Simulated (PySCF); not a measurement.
C₄H₉ (SMILES [CH2]CCC), doublet, geometry from GFN2-xTB; PBE/6-31G* in PySCF.

Starting point, a job that works:

Here is a job for PySCF.
```python
from pyscf import gto, scf, dft

mol = gto.M(
    atom='''
C     1.922369    0.444329    0.102332
C     0.534671    0.501369   -0.378714
C    -0.389795   -0.474094    0.393120
C    -1.822350   -0.403519   -0.116075
H     2.597646   -0.301048   -0.270897
H     2.227063    1.019979    0.954784
H     0.130018    1.509443   -0.253950
H     0.487944    0.233533   -1.437771
H    -0.005336   -1.489284    0.278812
H    -0.360876   -0.221881    1.454740
H    -2.455535   -1.094157    0.436844
H    -2.222835    0.600863    0.004426
H    -1.867459   -0.665958   -1.170962
''',
    basis='6-31g*',
    charge=0,
    spin=1,
    verbose=4,
)

mf = dft.UKS(mol)
mf.xc = 'pbe'
mf.kernel()
```

It converges to -157.53738 Eh.

Edit:
```diff
     spin=1,
+    unit='Bohr',
 )
```

Predict the outcome of the edited job.

unit='Bohr' was typed over coordinates in ångström. The run ends without an error, but with the wrong result: -148.25869 Eh against -157.53738 Eh for the correct input (9.28 Eh). Signs: nuclear repulsion 233.75 Eh in place of 123.69 Eh.

Edit:
```diff
 mf.xc = 'pbe'
-mf.kernel()
+mf.kernel
+print('E =', mf.e_tot)
```

What happens when this is run?

mf.kernel was named but not called. No SCF is run; the script ends without an error and prints an energy of 0.

Edit:
```diff
 mf = dft.UKS(mol)
-mf.xc = 'pbe'
+mf.xc = 'peb'
 mf.kernel()
```

Predict the outcome of the edited job.

The functional is misspelt as peb. The program stops before any SCF cycle: `KeyError: "LibXCFunctional: name 'PEB' not found."`.

Edit:
```diff
     atom='''
-C     1.922369    0.444329    0.102332
-C     0.534671    0.501369   -0.378714
-C    -0.389795   -0.474094    0.393120
-C    -1.822350   -0.403519   -0.116075
-H     2.597646   -0.301048   -0.270897
-H     2.227063    1.019979    0.954784
-H     0.130018    1.509443   -0.253950
-H     0.487944    0.233533   -1.437771
-H    -0.005336   -1.489284    0.278812
-H    -0.360876   -0.221881    1.454740
-H    -2.455535   -1.094157    0.436844
-H    -2.222835    0.600863    0.004426
-H    -1.867459   -0.665958   -1.170962
+C     1.92236903    0.44432928    0.10233167
+C     0.53467094    0.50136917   -0.37871364
+C    -0.38979517   -0.47409389    0.39311958
+C    -1.82234980   -0.40351945   -0.11607542
+H     2.59764591   -0.30104785   -0.27089720
+H     2.22706318    1.01997872    0.95478395
+H     0.13001771    1.50944276   -0.25395008
+H     0.52766192    0.46119368   -0.53757226
+H    -0.00533586   -1.48928432    0.27881208
+H    -0.36087593   -0.22188073    1.45474050
+H    -2.45553546   -1.09415744    0.43684445
+H    -2.22283514    0.60086320    0.00442599
+H    -1.86745855   -0.66595757   -1.17096169
 ''',
```

What happens when this is run?

Atom 8 was placed far too close to atom 2. The run ends without an error, but with the wrong result: -147.64013 Eh against -157.53738 Eh for the correct input (9.90 Eh). Signs: nuclear repulsion 141.64 Eh in place of 123.69 Eh.

Edit:
```diff
 mf = dft.UKS(mol)
-mf.xc = 'pbe'
+mf0 = mf
+mf = mf0.density_fit(auxbasis='def2-universal-jkfit')
+mf0.xc = 'pbe'
 mf.kernel()
```

What happens when this is run?

xc was set on the first object after density_fit() had made a second one. The run ends without an error, but with the wrong result: -156.23835 Eh against -157.53738 Eh for the correct input (815.2 kcal/mol). Signs: functional in use LDA,VWN in place of pbe.
